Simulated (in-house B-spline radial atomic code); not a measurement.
Whole-atom quantities along the 67-electron series, configuration [Kr] 4d10 4f14 5s2 5p5. Breit and QED terms are first order and not part of the total energy; the density at the nucleus is averaged over the nuclear charge. Computed with a B-spline radial code for spherical atoms: Dirac-Hartree-Fock, average of the configuration, finite nuclei.

For ions that NIST doesn't list, the configuration is carried over from the isoelectronic series.

```tsv
ion	Z	E/Z² (Eh)	Σ<r²> (bohr²)	n(0)/Z³ (bohr⁻³)	Lamb diamagnetic shielding (ppm)	repulsion over attraction	Breit energy (eV)	vacuum polarisation (eV)	Dirac less non-relativistic energy (Eh)
No35+	102	-3.477	5.7767	11.664	16253.4	0.10512	1450.12	-410.4	-3949.44
Lr36+	103	-3.4968	5.585	12.266	16556	0.10379	1504.36	-437.41	-4146.76
Rf37+	104	-3.5169	5.4023	12.973	16866.5	0.10245	1560.42	-466.59	-4353.5
Db38+	105	?	?	?	?	?	?	?	?
Sg39+	106	-3.5577	5.0619	14.541	17510.8	0.099775	1678.1	-531.37	-4795.5
Bh40+	107	-3.5784	4.903	15.41	17845.5	0.098442	1739.88	-567.31	-5031.67
Hs41+	108	-3.5994	4.7512	16.374	18189.6	0.097108	1803.76	-606.04	-5278.85
Mt42+	109	?	?	?	?	?	?	?	?
Ds43+	110	-3.6421	4.4667	18.262	18903.2	0.09446	1937.77	-690.83	-5805.24
Rg44+	111	-3.664	4.3334	19.424	19277.3	0.093128	2008.37	-738.66	-6087.64
Cn45+	112	-3.6862	4.2056	20.615	19661.9	0.0918	2081.34	-789.75	-6382.48
Fl47+	114	-3.7317	3.9651	23.29	20468	0.089139	2235.13	-904	-7013.76
Mc48+	115	?	?	?	?	?	?	?	?
Lv49+	116	-3.7788	3.7431	26.438	21329.5	0.086467	2400.27	-1036.98	-7705.65
Ts50+	117	-3.8031	3.6385	28.214	21783.3	0.085126	2487.48	-1111.55	-8076.32
Og51+	118	-3.8279	3.5377	30.132	22253.7	0.083782	2577.99	-1192.1	-8464.55
```

Q: Fill in the row of Db38+.

A: E/Z² (Eh): -3.5372; Σ<r²> (bohr²): 5.2281; n(0)/Z³ (bohr⁻³): 13.73; Lamb diamagnetic shielding (ppm): 17184.6; repulsion over attraction: 0.10111; Breit energy (eV): 1618.31; vacuum polarisation (eV): -497.86; Dirac less non-relativistic energy (Eh): -4569.6.

Q: Fill in the row of Mt42+.

A: E/Z² (Eh): -3.6206; Σ<r²> (bohr²): 4.6059; n(0)/Z³ (bohr⁻³): 17.263; Lamb diamagnetic shielding (ppm): 18541.1; repulsion over attraction: 0.095786; Breit energy (eV): 1869.62; vacuum polarisation (eV): -646.81; Dirac less non-relativistic energy (Eh): -5535.99.

Q: Fill in the row of Mc48+.

A: E/Z² (Eh): -3.7551; Σ<r²> (bohr²): 3.8519; n(0)/Z³ (bohr⁻³): 24.844; Lamb diamagnetic shielding (ppm): 20892.2; repulsion over attraction: 0.087802; Breit energy (eV): 2316.27; vacuum polarisation (eV): -968.26; Dirac less non-relativistic energy (Eh): -7352.19.

Q: With what power of Z does the column «Dirac less non-relativistic energy (Eh)» change over this range?

A: A fit of the logarithm of its size against log Z from Z = 102 to 118 has slope 5.23. An unscreened hydrogenic electron would give 4 at low Z; screening makes the apparent power larger near the neutral end, and relativity raises it again at high Z.

Cost: 32 timed runs behind this took 0.06 to 2 s of wall time each (median 0.46 s), on one thread (processor not recorded).
